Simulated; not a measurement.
`F[C@@H]1CO[C@@H](F)C1` + H₂ → `FC1CCOC1` + H–F  (hydrogenolysis of a C–F bond)

Isolated molecules relaxed with PBE0-D4/def2-TZVP; ΔE leaves out vibrations. CCSD(T)/CBS is the MP2 limit (def2-TZVPP, def2-QZVPP) plus CCSD(T) − MP2 in def2-TZVPP, frozen cores. This one scheme is used for every species. DFT in def2-TZVPP. B3LYP here is the variant with VWN-RPA as its local correlation; programs differ in this. HSE06 is defined as in plane-wave codes.

```json
{"level": "LDA (SPW92)", "ΔE (kcal/mol)": "-9.2", "difference from CCSD(T)/CBS": "4.5"}
{"level": "PBE-D4", "ΔE (kcal/mol)": "-10.4", "difference from CCSD(T)/CBS": "3.3"}
{"level": "revPBE-D4", "ΔE (kcal/mol)": "-10.5", "difference from CCSD(T)/CBS": "3.2"}
{"level": "BLYP-D4", "ΔE (kcal/mol)": "-9.7", "difference from CCSD(T)/CBS": "4.0"}
{"level": "B97M-V", "ΔE (kcal/mol)": "-10.5", "difference from CCSD(T)/CBS": "3.2"}
{"level": "PBE0-D4", "ΔE (kcal/mol)": "-12.1", "difference from CCSD(T)/CBS": "1.6"}
{"level": "B3LYP-D4", "ΔE (kcal/mol)": "-11.0", "difference from CCSD(T)/CBS": "2.7"}
{"level": "r2SCANh-D4", "ΔE (kcal/mol)": "-10.3", "difference from CCSD(T)/CBS": "3.4"}
{"level": "HSE06-D4", "ΔE (kcal/mol)": "-12.2", "difference from CCSD(T)/CBS": "1.5"}
{"level": "BHLYP-D4", "ΔE (kcal/mol)": "-12.1", "difference from CCSD(T)/CBS": "1.6"}
{"level": "CAM-B3LYP-D4", "ΔE (kcal/mol)": "-10.5", "difference from CCSD(T)/CBS": "3.2"}
{"level": "ωB97X-V", "ΔE (kcal/mol)": "-10.2", "difference from CCSD(T)/CBS": "3.5"}
{"level": "ωB97M-V", "ΔE (kcal/mol)": "-10.7", "difference from CCSD(T)/CBS": "3.0"}
{"level": "B2PLYP", "ΔE (kcal/mol)": "-12.2", "difference from CCSD(T)/CBS": "1.5"}
{"level": "PBE-QIDH", "ΔE (kcal/mol)": "-13.5", "difference from CCSD(T)/CBS": "0.2"}
{"level": "PBE", "ΔE (kcal/mol)": "-10.7", "difference from CCSD(T)/CBS": "3.0"}
{"level": "revPBE", "ΔE (kcal/mol)": "-11.3", "difference from CCSD(T)/CBS": "2.4"}
{"level": "BLYP", "ΔE (kcal/mol)": "-10.2", "difference from CCSD(T)/CBS": "3.5"}
{"level": "r2SCAN", "ΔE (kcal/mol)": "-9.6", "difference from CCSD(T)/CBS": "4.1"}
{"level": "PBE0", "ΔE (kcal/mol)": "-12.4", "difference from CCSD(T)/CBS": "1.3"}
{"level": "r2SCANh", "ΔE (kcal/mol)": "-10.4", "difference from CCSD(T)/CBS": "3.3"}
{"level": "r2SCAN0", "ΔE (kcal/mol)": "-11.5", "difference from CCSD(T)/CBS": "2.2"}
{"level": "HSE06", "ΔE (kcal/mol)": "-12.4", "difference from CCSD(T)/CBS": "1.3"}
{"level": "BHLYP", "ΔE (kcal/mol)": "-12.4", "difference from CCSD(T)/CBS": "1.3"}
{"level": "CAM-B3LYP", "ΔE (kcal/mol)": "-10.8", "difference from CCSD(T)/CBS": "2.9"}
{"level": "LC-ωPBE", "ΔE (kcal/mol)": "-11.9", "difference from CCSD(T)/CBS": "1.8"}
{"level": "RPA@PBE/def2-TZVPP", "ΔE (kcal/mol)": "-12.0", "difference from CCSD(T)/CBS": "1.7"}
{"level": "HF/def2-SVP", "ΔE (kcal/mol)": "-11.6", "difference from CCSD(T)/CBS": "2.1"}
{"level": "MP2/def2-SVP", "ΔE (kcal/mol)": "-11.4", "difference from CCSD(T)/CBS": "2.3"}
{"level": "CCSD(T)/def2-SVP", "ΔE (kcal/mol)": "-10.4", "difference from CCSD(T)/CBS": "3.3"}
{"level": "HF/def2-TZVPP", "ΔE (kcal/mol)": "-13.0", "difference from CCSD(T)/CBS": "0.7"}
{"level": "SCS-MP2/def2-TZVPP", "ΔE (kcal/mol)": "-13.7", "difference from CCSD(T)/CBS": "0.0"}
{"level": "CCSD/def2-TZVPP", "ΔE (kcal/mol)": "-13.8", "difference from CCSD(T)/CBS": "-0.1"}
{"level": "CCSD(T)/def2-TZVPP", "ΔE (kcal/mol)": "-13.0", "difference from CCSD(T)/CBS": "0.7"}
{"level": "HF/def2-QZVPP", "ΔE (kcal/mol)": "-13.1", "difference from CCSD(T)/CBS": "0.6"}
{"level": "MP2/def2-QZVPP", "ΔE (kcal/mol)": "-14.8", "difference from CCSD(T)/CBS": "-1.1"}
{"level": "SCS-MP2/def2-QZVPP", "ΔE (kcal/mol)": "-14.2", "difference from CCSD(T)/CBS": "-0.5"}
{"level": "HF/CBS(def2)", "ΔE (kcal/mol)": "-13.1", "difference from CCSD(T)/CBS": "0.6"}
{"level": "MP2/CBS(def2)", "ΔE (kcal/mol)": "-15.0", "difference from CCSD(T)/CBS": "-1.3"}
{"level": "CCSD/CBS(def2)", "ΔE (kcal/mol)": "-14.5", "difference from CCSD(T)/CBS": "-0.8"}
{"level": "CCSD(T)/CBS", "ΔE (kcal/mol)": "-13.7", "difference from CCSD(T)/CBS": "0"}
```

Largest T1 diagnostic among the species: 0.012.

From BLYP to BHLYP (50 % exact exchange), in def2-TZVPP and without D4, ΔE moves by −2.2 kcal/mol. At CCSD(T), def2-SVP lies +3.3 kcal/mol from the extrapolated value and def2-TZVPP +0.7 kcal/mol. Leaving LDA and LC-ωPBE aside and taking each functional with its dispersion term where it has one, the values, not all of them listed here, spread over 3.9 kcal/mol, from PBE-QIDH to r2SCAN-D4. LDA lies +1.5 kcal/mol from PBE without D4.

CCSD(T)/CBS has its own doubt, a few kJ/mol and more with outer-core shells, so smaller differences from it don't rank the levels.

Wall-clock times of runs on species here (2 to 13 atoms): CCSD(T)/def2-QZVPP single point (2 runs), 0.15 to 0.75 s each on 2 threads; BHLYP-D4/def2-TZVPP single point (4 runs), 0.1 to 4.4 s each on 2 to 4 threads; r2SCANh-D4/def2-TZVPP single point (4 runs), 0.2 to 7.5 s each on 2 to 4 threads; wB97X-V/def2-TZVPP single point (4 runs), 0.15 to 11 s each on 2 to 4 threads; wB97M-V/def2-TZVPP single point (4 runs), 0.15 to 16 s each on 2 to 4 threads; CCSD(T)/def2-TZVPP single point (4 runs), 0.1 s to 12 min each on 2 to 4 threads. They ran on AMD EPYC 7R43 or Intel Xeon Platinum 8259CL (where recorded). Some hosts were shared, so the times are rough. The program was a development build.
